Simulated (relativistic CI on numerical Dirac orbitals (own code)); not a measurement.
# Calculated levels, Hs⁴⁶⁺

Method of calculation: Dirac-Coulomb-Breit CI, orbitals from a KLI potential per configuration, model QED (radiative potential, 1s self-energy scaled to tabulated hydrogen-like ionisation energies), unscaled Slater integrals (own radial code, finite nucleus).

CI space (outside the closed core [Kr] 4d10): 4f14 5s2, 4f14 5s 5p, 4f14 5s 5d, 4f14 5s 5f, 4f14 5s 5g, 4f14 5p 5d, 4f13 5s2 5p, 4f14 5p2, 4f13 5p3, 4f14 5d2, 4f13 5p 5d2, 4f14 5f2, 4f13 5p 5f2, 4f14 5p 5f, 4f13 5p2 5f. Double excitations out of closed p, d and f shells are left out; levels of such configurations are missing from the list, as are those of other unlisted configurations, and high levels can miss mixing partners.

```csv
No.,Configuration,Term,J,E (eV),%,Landé g,Lifetime (s)
1,4f14 5s2,1S,0,0.00,100,,
2,4f14 5s 5p,3P°,0,93.21,100,,
3,4f14 5s 5p,3P°,1,100.63,71,1.346,2.65e-11
4,4f14 5p2,3P,0,210.20,68,,5.07e-12
5,4f14 5s 5p,3P°,2,310.22,100,1.495,1.61e-08
6,4f14 5s 5p,1P°,1,323.72,71,1.143,2.98e-13
7,4f14 5p2,3P,1,420.10,100,1.497,3.88e-13
8,4f14 5p2,1D,2,421.60,64,1.159,5.88e-13
9,4f13 5s2 5p,3D,3,438.15,56,1.198,2.93e-08
10,4f13 5s2 5p,3G,4,438.79,42,1.074,1.65e-03
11,4f13 5s2 5p,3G,3,468.41,74,0.814,2.61e-07
12,4f13 5s2 5p,3F,2,470.03,42,0.892,5.96e-12
13,4f14 5s 5d,3D,1,473.03,100,0.495,2.46e-13
14,4f14 5s 5d,3D,2,476.86,69,1.110,2.24e-13
15,4f14 5s 5d,3D,3,510.77,100,1.329,1.14e-12
16,4f14 5s 5d,1D,2,517.17,70,1.051,9.65e-13
17,4f14 5p 5d,3F°,2,571.98,75,0.757,7.46e-12
18,4f14 5p 5d,3D°,1,586.18,52,0.825,1.84e-13
19,4f14 5p 5d,3P°,2,617.44,48,1.283,1.05e-12
20,4f14 5p 5d,3F°,3,617.92,49,1.107,1.33e-12
21,4f14 5p2,3P,2,638.01,65,1.320,2.01e-13
22,4f14 5p2,1S,0,645.23,68,,2.15e-13
23,4f13 5s2 5p,3G,5,655.19,100,1.193,1.58e-08
24,4f13 5s2 5p,1D,2,655.95,54,1.051,1.07e-09
25,4f13 5s2 5p,1F,3,657.57,43,1.133,5.64e-09
26,4f13 5s2 5p,3F,4,659.37,71,1.174,1.51e-08
27,4f13 5s2 5p,3D,1,683.92,100,0.487,1.88e-09
28,4f13 5s2 5p,3G,4,686.44,53,1.029,1.56e-08
29,4f13 5s2 5p,3F,2,687.92,53,0.870,2.55e-09
30,4f13 5s2 5p,3F,3,689.40,49,0.988,1.37e-08
31,4f14 5s 5f,3F°,2,704.56,100,0.663,6.68e-13
32,4f14 5s 5f,3F°,3,705.09,71,1.055,8.43e-13
33,4f14 5s 5f,3F°,4,714.42,100,1.246,1.07e-12
34,4f14 5s 5f,1F°,3,718.22,69,1.023,9.38e-13
35,4f14 5p 5d,3D°,2,793.64,51,1.039,1.56e-13
36,4f14 5p 5d,3P°,0,796.07,100,,1.60e-13
37,4f14 5p 5d,3P°,1,797.52,59,1.110,1.57e-13
38,4f14 5p 5d,3F°,3,798.74,49,1.096,1.49e-13
39,4f14 5p 5f,3G,3,804.97,73,0.819,6.83e-13
40,4f14 5p 5f,3F,2,810.83,46,0.879,6.77e-13
41,4f14 5p 5f,3G,4,818.41,42,1.080,1.13e-12
42,4f14 5p 5f,3D,3,818.64,53,1.197,8.86e-13
43,4f14 5p 5d,3F°,4,824.92,100,1.246,3.93e-13
44,4f14 5p 5d,3P°,2,830.53,46,1.236,3.26e-13
45,4f14 5p 5d,3D°,3,840.95,60,1.197,2.43e-13
46,4f14 5p 5d,1P°,1,843.53,65,1.052,2.94e-13
47,4f13 5p3,3G,5,870.23,52,1.197,
48,4f13 5p3,3D,2,871.04,31,1.046,
49,4f13 5p3,3F,3,872.50,34,1.134,
50,4f13 5p3,3F,4,874.34,50,1.176,
51,4f14 5s 5g,3G,4,897.41,87,1.040,1.37e-12
52,4f14 5s 5g,3G,3,897.55,99,0.748,1.17e-12
53,4f14 5s 5g,3G,5,898.42,100,1.197,1.56e-12
54,4f13 5p3,3D,1,899.65,60,0.477,
55,4f14 5s 5g,1G,4,901.70,84,1.006,1.38e-12
56,4f13 5p3,3G,4,902.20,26,1.033,
57,4f13 5p3,3F,2,903.56,47,0.870,
58,4f13 5p3,3F,3,905.04,33,0.991,
59,4f14 5d2,3F,2,952.70,71,0.777,1.23e-13
60,4f14 5d2,3P,0,960.05,67,,1.21e-13
61,4f14 5d2,3F,3,988.14,97,1.079,2.14e-13
62,4f14 5d2,1G,4,990.76,71,1.046,2.35e-13
63,4f14 5d2,3P,2,991.43,47,1.154,2.06e-13
64,4f14 5d2,3P,1,993.50,100,1.497,1.98e-13
65,4f14 5d2,3F,4,1021.62,63,1.193,6.95e-13
66,4f14 5p 5f,3F,3,1022.57,40,0.974,2.47e-13
67,4f14 5p 5f,3F,2,1024.15,39,0.991,2.99e-13
68,4f14 5p 5f,3D,1,1026.75,100,0.496,2.50e-13
69,4f14 5p 5f,3G,4,1028.02,50,1.107,2.34e-13
70,4f14 5p 5f,3D,2,1029.99,32,1.154,3.84e-13
```

Energies count from the lowest computed level; ° marks odd parity; lifetimes are radiative, by E1, M1, E2, M2, E3 decay to levels of this space only; some are left blank where a channel outside the calculation adds to the decay or the decay crosses a small, uncertain gap.

The mean weight of the leading LS term, summed over parents, in these 70 levels is 67 %, and that of the leading jj configuration (from the same eigenvectors) 97 %, so jj coupling describes them better and the LS labels are nominal.

At this charge energies of transitions that change n are usually good to better than 1 %, and those within a shell (Δn = 0) to a few per cent.

LS names give the leading component of a level, which can be under half, so a name can repeat, a term be missing and a line seem to break the LS rules.

Time and hardware: the calculation behind this took 1.8 s of wall time on one thread of Intel Xeon 6975P-C (Granite Rapids). The host was shared, so the time is rough.
